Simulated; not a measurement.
Species: Cm II. Configuration: [Rn] 5f7 7s2.

All-electron calculation, scalar-relativistic Kohn-Sham, PBEsol, spin-unpolarised, spherical densities, finite nucleus; Fermi nuclear charge, rms radius 5.8153 fm. Program: a radial shooting solver on a logarithmic mesh with Libxc functionals.

Energy parts (eV):
total: -848768.34
kinetic: 1015511.76
electron-nucleus: -2163618.55
Hartree: 313001.41
exchange-correlation: -13662.95

Orbitals (lengths in bohr, moments of r in powers of bohr; <r^-3> diverges for s and p1/2; r(90%) holds 90 % of the orbital's charge):
| orbital | occ. | eigenvalue (eV) | <r> | r(90%) | <r^-3> |
|---|---|---|---|---|---|
| 1s | 2 | -128669.7 | 0.01281 | 0.0238 | - |
| 2s | 2 | -24470.34 | 0.05373 | 0.0841 | - |
| 2p | 6 | -20031.04 | 0.05065 | 0.0830 | 57020 |
| 3s | 2 | -6271.952 | 0.1387 | 0.204 | - |
| 3p | 6 | -5051.616 | 0.1439 | 0.215 | 14060 |
| 3d | 10 | -4057.920 | 0.1312 | 0.203 | 1502 |
| 4s | 2 | -1645.874 | 0.2990 | 0.427 | - |
| 4p | 6 | -1247.722 | 0.3238 | 0.467 | 3783 |
| 4d | 10 | -869.9344 | 0.3352 | 0.495 | 371.3 |
| 4f | 14 | -478.2331 | 0.3275 | 0.505 | 84.54 |
| 5s | 2 | -381.2316 | 0.6133 | 0.864 | - |
| 5p | 6 | -255.2421 | 0.6923 | 0.983 | 942.8 |
| 5d | 10 | -128.8372 | 0.8045 | 1.17 | 76.82 |
| 6s | 2 | -63.8242 | 1.343 | 1.91 | - |
| 6p | 6 | -33.7441 | 1.670 | 2.41 | 150.2 |
| 5f | 7 | -14.6370 | 1.218 | 1.95 | 8.593 |
| 7s | 2 | -10.5483 | 3.463 | 4.97 | - |

The highest occupied level is 7s at -10.548 eV. The electron density at the nucleus is 9.637e+06 e/bohr^3 (large components only). The density falls to 0.001 e/bohr^3 at r = 4.79 bohr.

Time and hardware: the calculation behind this needed 0.25 s on one thread of Arm Neoverse N1. The host was shared with other jobs.
